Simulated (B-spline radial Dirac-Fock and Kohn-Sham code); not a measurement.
## EELS cross sections of the U N7 (4f7/2) edge

System: the free uranium atom, configuration 1s2 2s2 2p6 3s2 3p6 3d10 4s2 4p6 4d10 4f14 5s2 5p6 5d10 5f3 6s2 6p6 6d1 7s2. Level of theory: the first Born approximation with generalised oscillator strengths from a Dirac-Hartree-Slater potential (longitudinal and transverse terms; continuum final states only, so no white lines or fine structure); a radial finite-basis atomic code. The edge is taken at 377.4 eV (tabulated value).

Input of the calculation (task.json; shells as n, l, electrons):

```json
{"items": [{
  "Z": 92,
  "q": 0,
  "cfg": [[1, 0, 2], [2, 0, 2], [2, 1, 6], [3, 0, 2], [3, 1, 6], [3, 2, 10], [4, 0, 2], [4, 1, 6], [4, 2, 10], [4, 3, 14], [5, 0, 2], [5, 1, 6], [5, 2, 10], [5, 3, 3], [6, 0, 2], [6, 1, 6], [6, 2, 1], [7, 0, 2]],
  "A": 238,
  "rrms": 5.8571,
  "do": "eels",
  "beams": [[60, 5], [60, 10], [60, 100], [80, 10], [80, 20], [80, 100], [100, 5], [100, 10], [100, 100], [120, 20], [200, 20], [200, 100], [300, 5], [300, 20]],
  "edges": {"N7": 377.4}
}]}
```

Run with: `python xray2_run.py task.json out`

Edge shape dσ/dE in barn per eV:

```
E − edge (eV)  60 kV, 5 mrad  60 kV, 100 mrad  200 kV, 100 mrad
            1           3.28             16.6              8.34
            3           3.17             19.4              9.49
            6           3.12             24.1              11.5
           10           3.12             29.2              13.7
           15           3.14             32.0              15.0
           20           3.31             33.1              15.5
           30           4.58             37.9              18.0
           40           7.66             50.0              24.4
           50           12.6             70.1              34.8
           65           21.2              108              54.4
           80           29.1              146              74.3
          100           36.1              185              94.6
          125           39.0              210               108
          150           37.7              216               111
          200           30.9              200               103
          250           23.8              174              89.8
          300           18.0              149              76.9
```

For the first setting the maximum lies 125 eV above the edge, a delayed edge: the centrifugal barrier keeps slow electrons of high angular momentum away from the core. The intensity 300 eV above the edge is 46 % of the maximum.
